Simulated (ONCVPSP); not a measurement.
## PBEsol ONCV dataset for Dy, scalar-relativistic all-electron reference.

dysprosium (Dy), optimised norm-conserving Vanderbilt (ONCV), made with ONCVPSP 4.0.1 (PBEsol, scalar-relativistic). Core [Kr] 4d10, reference 4f9.5 5s2 5p6 5d0.5 6s2. Waves: 5s+6s: rc 2.10 bohr, ncon 3, nbas 7, qcut 7.5 1/bohr, 2 projectors; 5p: rc 1.80 bohr, ncon 3, nbas 7, qcut 7.6 1/bohr, 2 projectors, debl 0.3 Ha; 5d: rc 2.40 bohr, ncon 3, nbas 6, qcut 4.7 1/bohr, 3 projectors, debl 3.6 Ha; 4f: rc 1.10 bohr, ncon 4, nbas 8, qcut 18.1 1/bohr, local. Local part: the f channel. Core correction: none.

Is a potential produced?

No. ONCVPSP 4.0.1 stopped with "sratom123: lschfb convergence ERROR n,l,iter= 4 3 4": the all-electron bound-state solver failed for one shell.

Time and hardware: the ONCVPSP run behind this lasted 0.08 s of wall time on one thread (processor not recorded).
